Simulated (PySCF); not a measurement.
CH4F2OSi. Atoms are numbered in the order given.

```xyz
9

C     -0.1801     1.8083     0.0000
Si    -0.0065    -0.0208     0.0000
O     -1.4836    -0.7346     0.0000
F      0.8460    -0.5311    -1.2790
F      0.8460    -0.5311     1.2790
H     -0.7314     2.1421     0.8922
H      0.8089     2.2910     0.0000
H     -0.7314     2.1421    -0.8922
H     -1.5336    -1.6961     0.0000
```

Geometry optimised at ωB97X-D3(BJ)/def2-SVP. One conformer was computed; it need not be the lowest.

Method: PySCF with PBE/def2-TZVP.

ESP charges are fitted to the potential on shells at 1.4 to 2.0 van der Waals radii. Atomic charges (e):

```
atom  meta-Löwdin  Mulliken  Löwdin  ESP fit    IAO
----  -----------  --------  ------  -------  -----
C1          -0.65     -0.48   -0.43    -0.70  -0.79
Si2          1.53      0.77   -0.17     1.05   1.68
O3          -0.72     -0.48   -0.07    -0.68  -0.77
F4          -0.48     -0.29    0.03    -0.34  -0.52
F5          -0.48     -0.29    0.03    -0.34  -0.52
H6           0.15      0.15    0.14     0.20   0.18
H7           0.15      0.15    0.14     0.19   0.18
H8           0.15      0.15    0.14     0.20   0.18
H9           0.36      0.32    0.18     0.43   0.38
```

Computed Mayer and Wiberg (Löwdin basis) orders of the bonds:
```json
[
 {"bond": "C1–Si2", "Mayer": "1.04", "Wiberg": "1.22"},
 {"bond": "Si2–O3", "Mayer": "1.27", "Wiberg": "1.72"},
 {"bond": "Si2–F4", "Mayer": "1.14", "Wiberg": "1.70"},
 {"bond": "Si2–F5", "Mayer": "1.14", "Wiberg": "1.70"},
 {"bond": "C1–H6", "Mayer": "0.94", "Wiberg": "0.89"},
 {"bond": "C1–H7", "Mayer": "0.94", "Wiberg": "0.89"},
 {"bond": "C1–H8", "Mayer": "0.94", "Wiberg": "0.89"},
 {"bond": "O3–H9", "Mayer": "0.88", "Wiberg": "1.01"}
]
```
